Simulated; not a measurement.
Values are calculated unless marked as measured or tabulated.
Ce III, configuration [Kr] 4d10 4f2 5s2 5p5.5 6s0.5 (fractional occupations, a model configuration).

Code: a radial shooting solver on a logarithmic mesh with Libxc functionals. Model: Dirac Kohn-Sham, LDA (Slater exchange, Perdew-Wang correlation), spin-unpolarised, spherical densities, point nucleus; open shells fill j = l - 1/2 first.

Energy parts (eV):
| part | energy |
|---|---|
| total | -241029.21 |
| kinetic | 258544.22 |
| electron-nucleus | -586790.19 |
| Hartree | 92749.14 |
| exchange-correlation | -5532.38 |

Orbitals (lengths in bohr, moments of r in powers of bohr; <r^-3> diverges for s and p1/2; r(max) is where P^2 peaks):
orbital  occ.  eigenvalue (eV)  <r^-3>   <1/r>   r(max)      <r>
1s1/2       2        -40203.97       -   63.30  0.01575  0.02459
2s1/2       2        -6442.691       -   14.92  0.08929   0.1048
2p1/2       2        -6086.032       -   14.91  0.06799  0.08797
2p3/2       4        -5639.937    7082   13.51  0.07325  0.09418
3s1/2       2        -1392.380       -   5.382   0.2551   0.2786
3p1/2       2        -1241.047       -   5.299   0.2417   0.2683
3p3/2       4        -1153.402    1428   4.948   0.2531   0.2805
3d3/2       4        -887.8995   234.5   4.816   0.2031   0.2514
3d5/2       6        -869.0490   213.3   4.727   0.2064   0.2552
4s1/2       2        -287.8009       -   2.231   0.5939   0.6390
4p1/2       2        -231.6912       -   2.126   0.6031   0.6581
4p3/2       4        -212.8670   307.4   2.009   0.6280   0.6861
4d3/2       4        -120.7272   41.55   1.786   0.6496   0.7442
4d5/2       6        -117.4560   37.40   1.757   0.6578   0.7543
4f5/2       2         -15.6017   3.906   1.155   0.7242    1.176
4f7/2       0         -15.3032   3.788   1.143   0.7297    1.191
5s1/2       2         -52.3184       -  0.8677    1.382    1.533
5p1/2       2         -37.1849       -  0.7653    1.515    1.720
5p3/2     3.5         -34.4849   43.78  0.7252    1.585    1.801
5d3/2       0         -15.1089   3.167  0.4964    2.132    2.585
5d5/2       0         -14.8638   2.833  0.4887    2.164    2.622
6s1/2     0.5         -14.1473       -  0.3459    3.385    3.696
6p1/2       0         -10.7058       -  0.2955    3.961    4.318
6p3/2       0         -10.2720   7.170  0.2851    4.118    4.470

The highest occupied level is 6s1/2 at -14.147 eV. The configuration is held as typed, so some empty levels lie below it. Summed over all electrons, <r^2> = 48.29 bohr^2, which gives a Langevin (diamagnetic) susceptibility term of -38.2 x 10^-6 cm^3/mol.

Run time: the calculation behind this took 0.21 s on one thread (processor not recorded).
